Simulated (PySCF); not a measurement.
Electron correlation in Rn³⁺ (radon, charge +3)

[Xe] 4f14 5d10 6s2 6p3, high-spin 4S determinant. Computed with PySCF 2.14 in x2c-TZVPPall with one added diffuse shell each of s, p, d, f type (12s8p7d4f, 99 functions), with scalar relativity by spin-free X2C-1e. Frozen: [Kr] 4d10 4f14; 23 electrons correlated.

| level | correlation energy (mhartree) |
| --- | --- |
| CCSD | -512.59 |
| (T) | -7.26 |
| CCSD(T) | -519.85 |

Diagnostics: T1 = 0.0023, D1 = 0.0090, largest double amplitude 0.029.

Q: Is a single reference adequate?

A: Yes, within this model without spin-orbit coupling: T1 lies below 0.03 and no double amplitude reaches 0.07.

This basis was not built for core-valence correlation, so the inner-shell part is incomplete.

Spin-orbit coupling is strong in this species, so the high-spin LS determinant is a model state.
